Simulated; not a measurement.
Isomers of C4H3F3, relaxed with PBE0-D4/def2-TZVP; electronic energies, one conformer each and not always the lowest. Functionals use def2-TZVPP; CBS adds triple-zeta CCSD(T) − MP2 to the MP2 limit of def2-TZVPP and def2-QZVPP.

**Question.** Order them by energy at frozen-core CCSD(T)/CBS, lowest first. (Best estimate.)
A. `FC1=C(F)C(F)C1`
B. `CC#CC(F)(F)F`
C. `C=C(F)/C(F)=C/F`
D. `FCC#CC(F)F`
E. `FC1=CCC1(F)F`
F. `FC1=C[C@H](F)[C@H]1F`

**Answer.** B (0.0 kcal/mol), E (3.1 kcal/mol), C (6.2 kcal/mol), F (8.6 kcal/mol), A (11.4 kcal/mol), D (17.4 kcal/mol).

**Question.** How do B2PLYP, ωB97M-V, MP2/CBS(def2), B3LYP-D4 place them (kcal/mol, against `CC#CC(F)(F)F`)? (Estimate.)

**Answer.** The program gave:
```csv
isomer,B2PLYP,ωB97M-V,MP2/CBS(def2),B3LYP-D4
`C=C(F)/C(F)=C/F`,6.3,5.8,10.5,2.1
`FC1=C[C@H](F)[C@H]1F`,11.3,7.8,10.6,9.2
`FC1=CCC1(F)F`,6.4,2.2,5.2,4.5
`FC1=C(F)C(F)C1`,13.8,10.5,13.3,11.5
`FCC#CC(F)F`,17.1,18.5,18.2,16.6
```

B3LYP here is the variant with VWN-RPA as its local correlation; programs differ in this.

Wall times of runs on species here (10 atoms): PBE0-D4/def2-TZVPP single point (6 runs), 2.4 to 3.3 s each; CCSD(T)/def2-TZVPP single point (6 runs), 4.1 to 6 min each. They ran on 4 threads of Arm Neoverse V1 or Arm Neoverse V2. The hosts were shared, and the program was a development build.
